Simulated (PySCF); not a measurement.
A series of related molecules.

All values: PBE0/def2-SVPD (PySCF) at GFN2-xTB geometries, gas phase, one conformer each. Core orbitals are frozen in the response; Δα² is half the sum of the squared differences of the principal polarisabilities.

Question: Rank by dipole moment, lowest first.
A. `[O:1]=[CH:2][c:3]1[cH:4][cH:5][cH:6][cH:7][n:8]1` with O1–C2–C3–C4 0°
B. `CC#CC1=CC=CC=N1`
C. `FC(F)(F)c1ccccn1` (2-(trifluoromethyl)pyridine)
D. `[F:1][CH:2]([F:3])[c:4]1[cH:5][cH:6][cH:7][cH:8][n:9]1` with F1–C2–C4–C5 59°
E. `[CH2:1]=[N:2][c:3]1[cH:4][cH:5][cH:6][cH:7][n:8]1` with C1–N2–C3–C4 -146°

Answer: E (1.48 D), B (1.86 D), D (3.20 D), A (3.89 D), C (4.42 D).

Question: Rank by mean static polarisability, lowest first.
A. `O=CC1=CC=CC=N1`
B. `[SiH3]Oc1ccccn1`
C. `C(c1ccccn1)(F)F`
D. `CC#Cc1ccccn1`
E. `C=Nc1ccccn1`

Answer: C (11.06 Å³), A (11.50 Å³), E (12.57 Å³), B (13.67 Å³), D (15.46 Å³).

All values together:

```
          SMILES   formula  μ (D)  HOMO (eV)  LUMO (eV)  α (Å³)  Δα (Å³)  electrons  α per electron (Å³)
     C=Nc1ccccn1    C6H6N2   1.48      -6.96      -1.45   12.57     9.24         56                0.225
FC(F)(F)c1ccccn1   C6H4F3N   4.42      -8.11      -1.50   11.10     5.86         74                0.150
   FC(F)c1ccccn1   C6H5F2N   3.20      -7.97      -1.29   11.06     5.88         66                0.168
     O=Cc1ccccn1    C6H5NO   3.89      -7.60      -2.26   11.50     8.07         56                0.205
 [SiH3]Oc1ccccn1  C5H7NOSi   1.58      -7.07      -0.88   13.67     7.77         66                0.207
    CC#Cc1ccccn1     C8H7N   1.86      -6.83      -1.15   15.46    14.10         62                0.249
```

Conformers: `[CH2:1]=[N:2][c:3]1[cH:4][cH:5][cH:6][cH:7][n:8]1` with C1–N2–C3–C4 -146°; `[F:1][CH:2]([F:3])[c:4]1[cH:5][cH:6][cH:7][cH:8][n:9]1` with F1–C2–C4–C5 59°; `[O:1]=[CH:2][c:3]1[cH:4][cH:5][cH:6][cH:7][n:8]1` with O1–C2–C3–C4 0°; `[SiH3:1][O:2][c:3]1[cH:4][cH:5][cH:6][cH:7][n:8]1` with Si1–O2–C3–C4 180°.

Question: How closely does the mean polarisability follow the number of electrons in this set?

Answer: The correlation coefficient is -0.21; α per electron runs from 0.150 to 0.249 Å³.

Run times: 6 timed runs behind this (TDDFT PBE0/def2-SVPD; inputs of 13 to 16 atoms) took 36 to 76 s of wall time each (median 51 s), on one thread (processor not recorded).
